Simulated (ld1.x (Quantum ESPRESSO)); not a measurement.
# Configuration tests for Th (Z = 90) (TM semilocal)

ld1.x (Quantum ESPRESSO) 7.5 input, shortened:

```
&input
   title='Th', zed=90., rel=1, dft='REVPBE', iswitch=3,
   config='[Rn] 5f0 6d2 7s2 7p0'
 /
 &inputp
   pseudotype=1, tm=.true., lloc=2,
   nlcc=.true.
 /
4
7S  1  0   2.00   0.00  2.75  2.75  0.0
7P  2  1   0.00   0.00  3.15  3.15  0.0
5F  4  3   0.00   0.00  1.90  1.90  0.0
6D  3  2   2.00   0.00  3.45  3.45  0.0
 &test
   configts(1)='5f0 6d2 7s2 7p0'
 /
```

Energies are relative to the spin-unpolarised reference configuration 5f0 6d2 7s2 7p0; without spin polarisation the order of configurations can differ from experiment.

```
valence configuration  charge  ΔE all-electron (eV)  error AE − PS (meV)
      5f0 6d2 7s1 7p0      +1                 6.819                 -3.7
      5f0 6d2 7s0 7p0      +2                18.883                  -62
    5f0 6d2 7s1.5 7p0    +0.5                 2.784                 -1.0
      5f0 6d3 7s0 7p0      +1                 7.690                  -41
      5f0 6d2 7s0 7p2       0                 6.638                  +19
```

Q: What are ΔE and the potential's error for 5f0 6d1 7s0 7p0?

A: ΔE = 37.623 eV all-electron; the error (AE − PS) is -330 meV.

Q: What are ΔE and the potential's error for 5f0 6d3 7s1 7p0?

A: ΔE = 1.402 eV all-electron; the error (AE − PS) is -21 meV.

These tests converged, but a pseudo level misses the all-electron one widely, so the file describes the atom poorly there or has found another state: 5f0 6d1 7s0 7p0: empty 7p by 4.9 eV.

Cost: the calculation behind this took 2.6 s of wall time on one thread (processor not recorded).
